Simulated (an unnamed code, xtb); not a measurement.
**CH4AlBF2Mg: which of two structures lies lower**

We compare X, a singlet given by its coordinates, with Y, a singlet given by its coordinates. Both are isolated molecules in the gas phase, relaxed with B3LYP-D3(BJ)/def2-SVP.

X (Å):

```yaml
atoms:
  - { symbol: C, position_ang: [0.4046, 3.1874, -0.7688] }
  - { symbol: Al, position_ang: [-0.8665, 1.0989, 0.8831] }
  - { symbol: B, position_ang: [-0.8982, 2.9331, -0.1183] }
  - { symbol: F, position_ang: [-0.0284, 0.1293, -0.3466] }
  - { symbol: F, position_ang: [-1.2126, 0.1583, 2.2076] }
  - { symbol: Mg, position_ang: [0.2412, 1.2654, -1.9876] }
  - { symbol: H, position_ang: [-1.8896, 3.5892, -0.3251] }
  - { symbol: H, position_ang: [1.3541, 2.7278, -0.4341] }
  - { symbol: H, position_ang: [0.5805, 4.0767, -1.3906] }
  - { symbol: H, position_ang: [0.4967, 0.5973, -3.5199] }
```

Close contacts (Å): C1–B3 1.48, C1–Mg6 2.28, Al2–B3 2.09, Al2–F4 1.78, Al2–F5 1.66, F4–Mg6 2.01, C1–H8 1.11, C1–H9 1.10, B3–H7 1.21, Mg6–H8 2.41, Mg6–H10 1.69.

Y (Å):

```xyz
10

C    -0.1586    1.2176   -0.2582
Al   -0.1953   -0.8151   -0.1019
B    -1.1040    2.2662    0.2219
F    -1.9286   -0.9513   -0.8644
F     0.7762   -1.5317   -1.2765
Mg   -1.9453    0.8623   -1.3177
H    -0.9252    3.4317    0.4733
H    -2.3378    1.9373    0.3052
H     0.8768    1.5643   -0.3918
H    -0.2358   -1.5012    1.3179
```

Close contacts (Å): C1–Al2 2.04, C1–B3 1.49, C1–Mg6 2.11, Al2–F4 1.90, Al2–F5 1.68, Al2–Mg6 2.71, B3–Mg6 2.25, F4–Mg6 1.87, C1–H9 1.10, Al2–H10 1.58, B3–H7 1.21, B3–H8 1.28, Mg6–H8 1.99.

Q: Estimate E(Y) − E(X) at the level CCSD(T)/def2-SVP + ΔMP2/def2-TZVPP.

A: Calculated at CCSD(T)/def2-SVP + ΔMP2/def2-TZVPP: E(Y) − E(X) = −4.3 kcal/mol, so structure Y lies lower.

The same difference at several levels:

| level | geometry | E(Y) − E(X) (kcal/mol) | departure from the last row (kcal/mol) | job, with rough time for the two |
| --- | --- | --- | --- | --- |
| B3LYP-D3(BJ)/def2-SVP | B3LYP-D3(BJ)/def2-SVP | 0.0 | +4.4 | optimisation, 77 s |
| HF/def2-SVP | B3LYP-D3(BJ)/def2-SVP | −1.9 | +2.5 | part of the CCSD(T) run |
| MP2/def2-SVP | B3LYP-D3(BJ)/def2-SVP | −2.9 | +1.5 | part of the CCSD(T) run |
| CCSD(T)/def2-SVP | B3LYP-D3(BJ)/def2-SVP | −1.0 | +3.3 | single point |
| CCSD(T)/def2-SVP + ΔMP2/def2-TZVPP | B3LYP-D3(BJ)/def2-SVP | −4.3 |  | single point, 49 s |

B3LYP-D3(BJ)/def2-SVP finds them nearly level. The largest departure from CCSD(T)/def2-SVP + ΔMP2/def2-TZVPP is that of B3LYP-D3(BJ)/def2-SVP, 4.4 kcal/mol. Levels run at GFN2-xTB geometries aren't shown. The last row adds to CCSD(T) the change of the MP2 difference between the two basis sets, here −3.3 kcal/mol, a large step that makes the value less sure.

With harmonic frequencies from B3LYP-D3(BJ)/def2-SVP (ideal gas, rigid rotor, one conformer each, 298.15 K, 1 atm): the zero-point term adds +0.1 kcal/mol; ΔH is −4.8 and ΔG −3.7 kcal/mol.

The correlated steps freeze 10 core orbitals; the last core shell of Mg is correlated, in a basis made for valence electrons. Run with the unnamed code; the last row on 2 threads of Arm Neoverse V1 on a shared host.
